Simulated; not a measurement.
(MeCd-mu-OMe)2 (C4H12Cd2O2), relaxed as a singlet with RKS PBE-D4/def2-SVP, starting from the GFN2-xTB geometry. Force threshold 0.02 eV/Å.

In the def2 sets Cd takes a core potential; there is no spin–orbit coupling. Another isomer (singlet) lies 0.81 eV lower at PBE0-D4/def2-TZVP; other spin states weren't run for this one.

Start:

```csv
atom,x (Å),y (Å),z (Å)
C1,-1.3271,-3.0261,-0.5218
C2,1.9148,-0.8607,0.0473
C3,1.3881,2.9896,0.5436
C4,-1.9782,0.8449,0.2365
Cd5,-0.6474,-1.2497,-1.5636
Cd6,0.6908,1.6947,-1.0494
O7,1.4599,-0.4495,-1.2086
O8,-1.4253,0.8387,-1.0471
H9,-2.4101,-3.1204,-0.5492
H10,-1.0052,-2.8853,0.5123
H11,-0.8818,-3.9386,-0.9105
H12,2.0561,-1.9533,0.0666
H13,2.8887,-0.3963,0.2689
H14,1.2146,-0.5922,0.8670
H15,1.1143,2.4656,1.4620
H16,0.9134,3.9675,0.5355
H17,2.4673,3.1190,0.5153
H18,-3.0223,0.4980,0.1964
H19,-1.9825,1.8650,0.6549
H20,-1.4282,0.1891,0.9440
```

```tsv
step	energy (eV)	largest force component (eV/Å)	SCF passes
1	-17548.8521	1.192	24
2	-17549.2487	0.317	20
3	-17549.3922	0.314	21
4	-17549.5369	0.394	21
5	-17549.6547	0.404	19
6	-17549.7593	0.371	20
7	-17549.8434	0.369	20
8	-17549.9043	0.461	20
9	-17549.9657	0.157	19
10	-17549.9971	0.030	19
11 (rejected)	-17549.9923	0.482	25
12	-17550.0053	0.045	19
13	-17550.0080	0.104	19
14	-17550.0091	0.052	21
15	-17550.0096	0.005	21
```

Force components are those of the run's own axes.

End:

```xyz
20

C    -1.555   -3.461   -0.671
C     2.485   -1.135   -0.064
C     1.559    3.477    0.577
C    -2.490    1.118    0.170
Cd   -0.721   -1.533   -0.340
Cd    0.722    1.555    0.218
O     1.220   -0.532   -0.170
O    -1.215    0.570   -0.052
H    -2.593   -3.372   -1.043
H    -1.561   -4.033    0.277
H    -0.949   -4.012   -1.416
H     2.548   -2.070   -0.671
H     3.298   -0.464   -0.430
H     2.747   -1.416    0.987
H     1.623    3.659    1.667
H     0.922    4.259    0.120
H     2.576    3.538    0.143
H    -3.269    0.631   -0.465
H    -2.520    2.207   -0.070
H    -2.829    1.014    1.232
```

By distances, no bond broke or formed. The bond that changes most is Cd5–O8, from 2.29 to 2.18 Å (atoms count from 1).

No frequencies were taken in this run, so the end may be a saddle point.

Run time 49 s (4 threads of Arm Neoverse V1 on a shared host).
